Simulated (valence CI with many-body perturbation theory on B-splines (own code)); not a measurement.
Values are calculated unless marked as measured or tabulated.
Lv LXXVII: magnetic and hyperfine properties of the levels

Level of theory: relativistic CI+MBPT: four valence electrons over a frozen Dirac-Fock core [Kr], a basis of 9 s, 9 p, 10 d, 8 f, 5 g, 3 h, 1 i functions for each j, with the one-electron correlation potential Σ1, the two-electron term Σ2, the three-electron term Σ3, Breit, model QED; selected CI, second order for the rest (own B-spline code, finite nucleus).

The last digits are not significant, and no measured levels were compared; by estimate large intervals hold to a few tenths of a per cent, small ones and those within an open d or f shell to about a per cent. The list stops below the first excitations out of the core. Only levels of the ground parity were solved; by the run's estimate the other parity begins above the list, which can be wrong where configurations are misplaced. The start configuration was taken from a lighter ion of the sequence.

A/g_I is the dipole constant over the nuclear g factor μ/I (μ in nuclear magnetons, uniformly magnetised nucleus), B/Q the quadrupole constant per barn. Both hold the static response of the core; the bare values leave it out. Large factors of s and p1/2 electrons are usually good to 5 to 10 %; those of open d and f shells near neutrality can be off by tens of per cent, and small factors of p3/2, d and f electrons come from cancelling terms and can be off by a factor of two or in sign, in half-filled shells by more. B is blank for J = 1/2, where it vanishes, and for nearly pure S terms. Energies count from the lowest level. Levels with J = 0 are left out.

Levels are named by their leading jj configuration (3d3/2^4 stands for four electrons in 3d with j = 3/2), which in mixed levels can hold well under half, so a name can repeat and another be missing.

```
              Level  E (cm⁻¹)      g  A/g_I (MHz)  A/g_I bare  B/Q (MHz/b)  B/Q bare
(4d3/2^3 4d5/2) J=1   1468400  1.488       -31500      -24400        25700     24100
(4d3/2^3 4d5/2) J=4   1541100  1.040       102000      105000       -15700    -18200
(4d3/2^3 4d5/2) J=2   1567200  1.157        67100       71300       145000    140000
(4d3/2^3 4d5/2) J=3   1583000  1.076        91700       95300       110000    105000
```

The run behind this took 75 s of wall time on one thread of Arm Neoverse V1. The host was shared, so the time is rough.
